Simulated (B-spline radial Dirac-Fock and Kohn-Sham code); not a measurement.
## Ionisation cross sections of U by electron impact

System: neutral uranium, configuration [Rn] 5f3 6d1 7s2.

Input of the calculation (task.json; shells as n, l, electrons):

```json
{"items": [{
  "Z": 92,
  "q": 0,
  "cfg": [[1, 0, 2], [2, 0, 2], [2, 1, 6], [3, 0, 2], [3, 1, 6], [3, 2, 10], [4, 0, 2], [4, 1, 6], [4, 2, 10], [4, 3, 14], [5, 0, 2], [5, 1, 6], [5, 2, 10], [5, 3, 3], [6, 0, 2], [6, 1, 6], [6, 2, 1], [7, 0, 2]],
  "A": 238,
  "rrms": 5.8571,
  "do": "impact",
  "T": [10.0, 15.0, 20.0, 30.0, 40.0, 50.0, 70.0, 100.0, 150.0, 200.0, 300.0, 500.0, 1000.0, 2000.0, 3000.0, 5000.0, 10000.0, 15000.0, 20000.0, 30000.0, 50000.0, 100000.0, 200000.0, 300000.0, 1000000.0],
  "ie": 6.194,
  "edges": {"K": 115606.0, "L1": 21757.0, "L2": 20948.0, "L3": 17166.0, "M1": 5548.0, "M2": 5182.0, "M3": 4303.0, "M4": 3728.0, "M5": 3552.0, "N1": 1439.0, "N2": 1271.0, "N3": 1043.0, "N4": 778.3, "N5": 736.2, "N6": 388.2, "N7": 377.4, "O1": 321.0, "O2": 257.0}
}]}
```

Launch: `python xray2_run.py task.json out`

These are calculated numbers from a radial finite-basis atomic code; the model is the relativistic binary-encounter-Bethe (RBEB) model with Dirac-Fock orbital kinetic energies; direct ionisation only. For shells bound by less than 100 eV the term U + B of the denominator is divided by n when n is 3 or more, and by 2 for n = 1, 2 in singly charged ions. Excitation-autoionisation and multiple ionisation are left out; it is a semi-empirical estimate, least reliable for totals near the maximum.

Orbital inputs (open shells are filled statistically over j, and the NIST value is set on the highest orbital of the configuration average):

```tsv
subshell	N	B (eV)	source of B	U (eV)
1s	2	115606.0	tabulated edge	174222.4
2s	2	21757.0	tabulated edge	43400.1
2p1/2	2	20948.0	tabulated edge	43219.0
2p3/2	4	17166.0	tabulated edge	27502.8
3s	2	5548.0	tabulated edge	13887.6
3p1/2	2	5182.0	tabulated edge	13690.1
3p3/2	4	4303.0	tabulated edge	9738.6
3d3/2	4	3728.0	tabulated edge	9515.9
3d5/2	6	3552.0	tabulated edge	8779.2
4s	2	1439.0	tabulated edge	4731.7
4p1/2	2	1271.0	tabulated edge	4562.0
4p3/2	4	1043.0	tabulated edge	3395.6
4d3/2	4	778.3	tabulated edge	3133.5
4d5/2	6	736.2	tabulated edge	2910.7
4f5/2	6	388.2	tabulated edge	2519.0
4f7/2	8	377.4	tabulated edge	2443.6
5s	2	321.0	tabulated edge	1411.4
5p1/2	2	257.0	tabulated edge	1289.7
5p3/2	4	220.2	Dirac-Fock −ε	968.7
5d3/2	4	118.4	Dirac-Fock −ε	760.3
5d5/2	6	110.0	Dirac-Fock −ε	702.0
5f5/2	1.29	9.44	Dirac-Fock −ε	308.5
5f7/2	1.71	8.70	Dirac-Fock −ε	293.2
6s	2	58.17	Dirac-Fock −ε	326.8
6p1/2	2	36.55	Dirac-Fock −ε	263.7
6p3/2	4	26.79	Dirac-Fock −ε	182.3
6d3/2	0.4	6.45	NIST ionisation energy + computed splitting	64.58
6d5/2	0.6	6.19	NIST ionisation energy	57.02
7s	2	6.19	NIST ionisation energy	34.41
```

Inner-shell cross sections in barn (the model is not trusted for the total of d- and f-block atoms):

```csv
T (eV),K,L1,L2,L3,M4,M5
5000,–,–,–,–,742,1470
10000,–,–,–,–,2370,4080
15000,–,–,–,–,2820,4740
20000,–,–,–,20.4,2910,4840
30000,–,13.2,15.9,82.1,2800,4600
50000,–,33.9,37.4,139,2430,3950
100000,–,48.5,52.1,165,1840,2970
200000,0.928,51.6,54.8,160,1400,2240
300000,1.77,51.7,54.6,155,1230,1970
1e+06,4.29,56.6,59.5,161,1070,1700
```
